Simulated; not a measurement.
A set of 12 reactions (ligand exchange), with CCSD(T)/CBS values in kJ/mol:

```csv
reaction,ΔE
`[F][Zr]([F])([Cl])[SeH]` + H–F → `[F][Zr]([F])([F])[Cl]` + H₂Se,-71.7
`Cl[SiH2]S[SiH2]Cl` + `C=CN[SiH2]Cl` → `C=CN([SiH2]Cl)[SiH2]Cl` + `S[SiH2]Cl`,8.3
`C[CH2][In]([OH])[SH]` + `CNC` → `C[CH2][In]([SH])[N](C)C` + H₂O,19.9
`F[Si](F)(Cl)[SiH](Cl)Cl` + `[SH][GeH2][Cl]` → `F[Si](F)(Cl)[S][GeH2][Cl]` + `Cl[SiH2]Cl`,-77.5
`O[SiH2]C[SiH](O)O` + HCl → `O[SiH](O)C[SiH2]Cl` + H₂O,-11.6
`OC[SiH](O)F` + H₂S → `OC[SiH](O)S` + H–F,85.1
`F[SiH2]P` + `N[SiH2]S` → `N[SiH2]S[SiH2]F` + PH₃,-59.1
`[SiH3]C1=C[SiH2]O1` + `CB(O)S` → `CB(S)O[SiH3]` + `C1=C[SiH2]O1`,-83.5
`F[SiH2]P` + `O[SiH2]O` → `O[SiH2]O[SiH2]F` + PH₃,-111.1
`C[SiH2][AlH][CH2]Cl` + H₂Se → `Cl[CH2][AlH][SeH]` + `C[SiH3]`,-115.2
`CB[TeH]` + `CNC` → `CBN(C)C` + H₂Te,-71.6
`[Cl][Al]([Cl])[Cl]` + CH₃SH → `C[S][Al]([Cl])[Cl]` + HCl,45.8
```

Calculated with an electronic-structure code (gas phase, PBE0-D4/def2-TZVP geometries, no zero-point term in ΔE). CCSD(T)/CBS is the MP2 limit (def2-TZVPP, def2-QZVPP) plus CCSD(T) − MP2 in def2-TZVPP, frozen cores. This one scheme is used for every species. Functionals use def2-TZVPP. B3LYP here is the variant with VWN-RPA as its local correlation; programs differ in this. Elements past krypton have def2 core potentials. For Ge, In, Se, Te, Zr outer-core shells are correlated without core-valence functions, which leaves a few kJ/mol of doubt a bond. Scalar relativity is left out up to krypton. One conformer a species, not always the lowest. Close contacts that the SMILES don't draw, and that count in the energies: Cl···Al 2.46 Å in `C[SiH2][AlH][CH2]Cl`.

Q: Give the mean, mean absolute and largest difference (level minus CCSD(T)/CBS, kJ/mol) for: PBE-D4, r2SCAN-D4, PBE0-D4, ωB97X-V, ωB97M-V, PBE, r2SCAN, B3LYP, HF/def2-TZVPP, SCS-MP2/def2-TZVPP, CCSD(T)/def2-TZVPP, MP2/def2-QZVPP, HF/CBS(def2), MP2/CBS(def2). (Best estimate.)

A: the program gave:
```tsv
level	mean	mean absolute	largest
PBE-D4	5.2	10.1	22.7
r2SCAN-D4	2.4	4.7	-12.9
PBE0-D4	3.3	6.5	14.5
ωB97X-V	0.9	5.5	-21.7
ωB97M-V	-0.6	4.3	-15.8
PBE	7.5	11.0	23.6
r2SCAN	3.2	5.5	14.8
B3LYP	4.1	8.6	22.0
HF/def2-TZVPP	0.3	14.0	29.2
SCS-MP2/def2-TZVPP	-1.6	4.7	-8.9
CCSD(T)/def2-TZVPP	0.0	2.7	6.1
MP2/def2-QZVPP	-2.4	3.7	-9.1
HF/CBS(def2)	-0.1	14.8	31.7
MP2/CBS(def2)	-2.3	4.7	-11.2
```

The largest T1 diagnostic in the set is 0.017, for `[F][Zr]([F])([F])[Cl]` (customary mark 0.02).

CCSD(T)/CBS is a level of theory with its own doubt, and the functionals carry their triple-zeta basis error, so these figures describe this set and don't rank the functionals.

Wall-clock times of runs on species here (2 to 19 atoms): PBE-D4/def2-TZVPP single point (41 runs), 0.2 to 20 s each on 2 to 4 threads, plus one NVIDIA H100 GPU for 7 of the runs; B97M-V/def2-TZVPP single point (33 runs), 0.45 to 26 s each on 2 to 4 threads, plus one NVIDIA H100 GPU for 3 of the runs; MP2/def2-QZVPP single point (30 runs), 3.1 to 41 s each on 2 to 4 threads, plus one NVIDIA H100 GPU for 8 of the runs; PBE0-D4/def2-TZVP vibrational analysis (31 runs), 0.8 s to 4.3 min each on 2 to 4 threads, plus one NVIDIA H100 GPU for 2 of the runs. They ran on various AMD EPYC, Arm Neoverse and Intel Xeon processors (where recorded). Some hosts and some GPUs were shared, and the program was a development build.
